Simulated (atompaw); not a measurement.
**Pseudopotential generation for neodymium: PAW (atompaw), PBE, scalar-relativistic.**

Input for atompaw 4.2.0.5:

```
Nd 60
GGA-PBE scalarrelativistic loggrid 2001 logderivrange -3 5 201
6 6 5 4 0 0
6 0 0
6 1 0
5 2 0
4 3 4
0 0 0
c
c
c
c
c
v
c
c
c
c
v
c
c
v
v
3
3.00 2.60 2.45 2.40
y
1.1
n
y
-0.2
n
y
-0.4
n
y
-0.4
n
custom rrkj gramschmidtortho besselshape
4 0 vpsmatchnc
3.00
3.00
3.00
3.00
3.00
2.70
1.30
1.30
PWSCFOUT
UPFDX 0.0125d0 UPFXMIN -7.d0 UPFZMESH 60.d0
END
```

Command:

```bash
atompaw < Nd.input > Nd.log
```

The program printed (summary file):

```
[... start of the log left out ...]
         rc =    3.0056744871783279
        irc =         1514
   rc_shape =    2.6090723931438538
    rc_vloc =    2.4555445130833626
    rc_core =    2.4064029749253479
   Vloc: VPS match (norm-conservation) with l= 4;e=   0.0000E+00
   Projector type: RRKJ pseudization + Gram-Schmidt ortho.
   Bessel compensation charge shape zeroed at   2.6091E+00

 Number of basis functions     8
 No.   n  nodes  l      Energy         Cp coeff         Occ
  1    6    5    0   -0.9843514E+00  0.1000000E+01  0.0000000E+00
  2  999    6    0    0.1100000E+01  0.1037116E+00  0.0000000E+00
  3    6    4    1   -0.7073427E+00  0.1000000E+01  0.0000000E+00
  4  999    5    1   -0.2000000E+00  0.9803480E+00  0.0000000E+00
  5    5    2    2   -0.9972164E+00  0.1000000E+01  0.0000000E+00
  6  999    3    2   -0.4000000E+00 -0.7305207E-01  0.0000000E+00
  7    4    0    3   -0.1071212E+01  0.1000000E+01  0.4000000E+01
  8  999    1    3   -0.4000000E+00 -0.2532104E-02  0.0000000E+00

 Eigenvalues of overlap operator (in the basis of projectors):
    1       -6.48549489E-01
    2        4.20689103E-02
    3        2.34155040E-01
    4        1.92054088E+00
    5        1.16128642E+01
    6        1.53042705E+01
    7        1.99604237E+01
    8        2.78133238E+01

The overlap operator has at least one negative eigenvalue!
It might be not positive definite...
Program is stopping.
This probably means that your projectors are too similar
or that your PAW basis is incomplete.
Advice: try to change your input parameters (f.i. : reference energies).
```

The run stopped because the overlap operator built from these waves and projectors is not positive definite.

The run took about 8.2 s on one core of a shared server CPU.
